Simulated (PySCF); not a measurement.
Cost against size for one kind of job: GIAO PBE0/pcSseg-1 NMR shielding, non-relativistic, gas phase in PySCF; work: shieldings, charges and field gradients. Hardware: an Arm Neoverse V2 with one thread, no GPU (shared host). The host was shared with other jobs, so the times are rough. Peak memory is the resident size of the whole Python process, interpreter and libraries included.

| species (SMILES) | atoms | electrons | basis functions | SCF cycles | wall time | peak memory |
| --- | --- | --- | --- | --- | --- | --- |
| C[SiH2][Si@@H](N)[SiH3] | 16 | 66 | 161 | 12 | 18 s | 0.74 GiB |
| C[SiH2]N[SiH2][SiH3] | 16 | 66 | 161 | 12 | 18 s | 0.74 GiB |
| C[SiH2][SiH2][SiH2]N | 16 | 66 | 161 | 12 | 17 s | 0.74 GiB |
| CO[SiH2]C#C[SiH2]Br | 14 | 96 | 192 | 12 | 31 s | 0.81 GiB |
| C[SiH2]COC(F)(F)CF | 18 | 82 | 205 | 14 | 37 s | 0.91 GiB |
| FCC(F)(F)OCC[SiH3] | 18 | 82 | 205 | 14 | ? | ? |
| CC/C=C/[SiH2]C[Se]C | 22 | 98 | 237 | 12 | 56 s | 1.1 GiB |

Task: Estimate the withheld figures.

Result: `FCC(F)(F)OCC[SiH3]`: 41 s, 0.91 GiB.

Task: Which species took longest, and how many times the shortest run?

Result: `CC/C=C/[SiH2]C[Se]C`, at 56 s: about 3.3 times the shortest (17 s).
